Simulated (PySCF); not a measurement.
Isomers of C11H11N, from PySCF 2.14.0, PBE0-D3(BJ)/def2-SVP geometry optimisation, gas phase. One conformer each, no zero-point energy, no frequencies.

Question: Which isomer lies lowest at this level?
A. `[cH:1]1[cH:2][c:3]2[cH:4][c:5]([CH:6]3[CH2:7][CH2:8]3)[cH:9][cH:10][n:11]2[cH:12]1` with C4–C5–C6–C7 38°: A = 2540, B = 593.3, C = 499.9 MHz, dipole 1.58 D
B. `[CH2:1]=[CH:2][C@@H:3]1[C@H:4]([C:5]#[N:6])[C@@:7]12[CH:8]=[CH:9][CH:10]=[C:11]2[CH3:12]` with C1–C2–C3–C4 -35°: A = 1465, B = 772.0, C = 744.9 MHz, dipole 3.34 D
C. `[cH:1]1[cH:2][cH:3][n:4]([C@H:5]2[C@H:6]3[CH:7]=[CH:8][C@@H:9]2[CH:10]=[CH:11]3)[cH:12]1` with C3–N4–C5–C6 26°: A = 2487, B = 727.1, C = 684.3 MHz, dipole 2.22 D
D. `[CH2:1]=[CH:2][C:3]1=[C:4]([C@@H:5]([CH3:6])[C:7]#[N:8])[C:9](=[CH2:10])[C:11]1=[CH2:12]` with C1–C2–C3–C4 177°, C3–C4–C5–C6 -106°: A = 1157, B = 835.4, C = 521.5 MHz, dipole 2.86 D
E. `[CH2:1]=[C:2]=[C:3]([CH3:4])/[CH:5]=[N:6]/[c:7]1[cH:8][cH:9][cH:10][cH:11][cH:12]1` with C2–C3–C5–N6 180°, C5–N6–C7–C8 143°: A = 2577, B = 405.8, C = 363.9 MHz, dipole 1.57 D

Answer: A. That is `c1cc2cc(C3CC3)ccn2c1`, 28.5 kcal/mol below the next.

```
                             SMILES                                                                             mapped SMILES      E (Eh)  relative (kcal/mol)  relative (kJ/mol)  dipole (D)
               c1cc2cc(C3CC3)ccn2c1        [cH:1]1[cH:2][c:3]2[cH:4][c:5]([CH:6]3[CH2:7][CH2:8]3)[cH:9][cH:10][n:11]2[cH:12]1  -479.62518                  0.0                0.0        1.58
              C=C=C(C)/C=N/c1ccccc1        [CH2:1]=[C:2]=[C:3]([CH3:4])/[CH:5]=[N:6]/[c:7]1[cH:8][cH:9][cH:10][cH:11][cH:12]1  -479.57980                 28.5              119.1        1.57
c1ccn([C@H]2[C@H]3C=C[C@@H]2C=C3)c1  [cH:1]1[cH:2][cH:3][n:4]([C@H:5]2[C@H:6]3[CH:7]=[CH:8][C@@H:9]2[CH:10]=[CH:11]3)[cH:12]1  -479.57492                 31.5              132.0        2.22
C=C[C@@H]1[C@H](C#N)[C@@]12C=CC=C2C  [CH2:1]=[CH:2][C@@H:3]1[C@H:4]([C:5]#[N:6])[C@@:7]12[CH:8]=[CH:9][CH:10]=[C:11]2[CH3:12]  -479.54983                 47.3              197.8        3.34
     C=CC1=C([C@@H](C)C#N)C(=C)C1=C  [CH2:1]=[CH:2][C:3]1=[C:4]([C@@H:5]([CH3:6])[C:7]#[N:8])[C:9](=[CH2:10])[C:11]1=[CH2:12]  -479.52006                 66.0              276.0        2.86
```

As drawn, the lowest has an aromatic ring and a three-membered ring, which the highest lacks; the highest has a four-membered ring, a C≡N group and a C=C bond outside aromatic rings, which the lowest lacks.

Cost: 5 timed runs behind this (PBE0-D3(BJ)/def2-SVP geometry optimisation; inputs of 23 atoms) took 3.5 to 9.5 min of wall time each (median 4.4 min), on one thread of various AMD EPYC, Arm Neoverse and Intel Xeon processors (where recorded). Some hosts were shared, so the times are rough.
